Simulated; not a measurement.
K2+, configuration [Ne] 3s2 3p5.

All-electron calculation, scalar-relativistic Kohn-Sham, r2SCAN, spin-unpolarised, spherical densities, finite nucleus; meta-GGA in the generalised Kohn-Sham scheme; Fermi nuclear charge, rms radius 3.4349 fm. Program: a radial shooting solver on a logarithmic mesh with Libxc functionals.

Energy parts (hartree):
part                       energy
total                  -600.92776
kinetic                 604.59958
electron-nucleus      -1416.37833
Hartree                 243.75642
exchange-correlation    -32.90543

Orbitals (lengths in bohr, moments of r in powers of bohr; r(max) is where P^2 peaks):
| orbital | occ. | eigenvalue (hartree) | <1/r> | r(max) |
|---|---|---|---|---|
| 1s | 2 | -130.9357 | 18.71 | 0.05303 |
| 2s | 2 | -14.07126 | 3.818 | 0.3175 |
| 2p | 6 | -11.29591 | 3.706 | 0.2627 |
| 3s | 2 | -2.11931 | 1.121 | 1.065 |
| 3p | 5 | -1.46040 | 1.001 | 1.132 |

The highest occupied level is 3p at -39.740 eV. The electron density at the nucleus is 5209 e/bohr^3 (large components only). For comparison, the ionisation energy in NIST's Atomic Spectra Database is 45.803 eV (semi-empirical). In exact Kohn-Sham theory the highest level is minus the ionisation energy, but local and semilocal functionals leave it too shallow, through self-interaction and a potential that decays too fast; potentials with the right tail come closer. The density falls to 0.001 e/bohr^3 at r = 3.07 bohr. Summed over all electrons, <r^2> = 15.52 bohr^2, which gives a Langevin (diamagnetic) susceptibility term of -12.3 x 10^-6 cm^3/mol.

Beside tabulated values, note that spin-unpolarised runs miss the spin-polarisation part of the exchange energy of open shells.

Cost: the calculation behind this took 0.05 s on one thread (processor not recorded).
